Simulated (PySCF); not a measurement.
Geometry (Å), atoms numbered from 1 in this order:
```xyz
19

C     0.2991    3.1228   -1.4491
C     0.4463    1.9297   -1.4047
Si    0.5691    0.0812   -1.2813
O     1.8624   -0.3097   -0.3751
Si    2.9090   -0.3498    0.8575
Si   -1.3085   -0.8148   -0.2431
C    -0.9889   -1.3485    1.5620
P    -2.9989    0.6807   -0.1234
H     0.1880    4.1686   -1.4965
H     0.9426   -0.4139   -2.6126
H     2.5459    0.7007    1.8059
H     2.7681   -1.6815    1.4467
H     4.2292   -0.1357    0.2730
H    -1.7769   -2.0234   -0.9669
H    -0.7808   -0.4814    2.1844
H    -1.8425   -1.8653    1.9937
H    -0.1310   -2.0114    1.6237
H    -2.9473    1.0142   -1.4653
H    -3.9948   -0.2534   -0.3362
```

PySCF 2.14.0 with density-fitted response routines calculation with GFN2-xTB structure and GIAO PBE0/pcSseg-1 shieldings; no solvent, one averaged value for each set of equivalent atoms, non-relativistic, single conformer.

Predict the 2D correlation tables (HSQC, COSY, HMBC).

## Answers



HSQC (one-bond C–H):
```
                δH          δC
         2.25 (H9)  106.1 (C1)
0.48 (H15/H16/H17)   -4.0 (C7)
```

COSY cross peaks (H two or three bonds apart, from the bond graph; peaks can be absent where the dihedral angle is near 90°):
```
        δH                  δH
5.58 (H10)          4.66 (H14)
4.66 (H14)      1.10 (H18/H19)
4.66 (H14)  0.48 (H15/H16/H17)
```

HMBC (two and three bonds, from the bond graph):
```
            δH                                δC
    5.58 (H10)  106.1 (C1), 89.5 (C2), -4.0 (C7)
    4.66 (H14)              89.5 (C2), -4.0 (C7)
     2.25 (H9)                         89.5 (C2)
1.10 (H18/H19)                         -4.0 (C7)
```

References, each an isolated molecule treated in the same way: ¹H and ¹³C against TMS.

Shifts are as computed. Against solution values, carbons near 30 ppm lie about +3 ppm off and those near 130 ppm about +5 ppm. Of 1211 compounds with measured shifts, 218 miss one by over three times the rms of a fit or turn the order of signals round; such compounds aren't used in these exercises.

Cost: the PBE0/pcSseg-1 NMR shielding run behind this (19 atoms in its input) took 48 s of wall time on one thread of Arm Neoverse V2, with a peak memory of 0.93 GiB. The host was shared, so the time is rough.
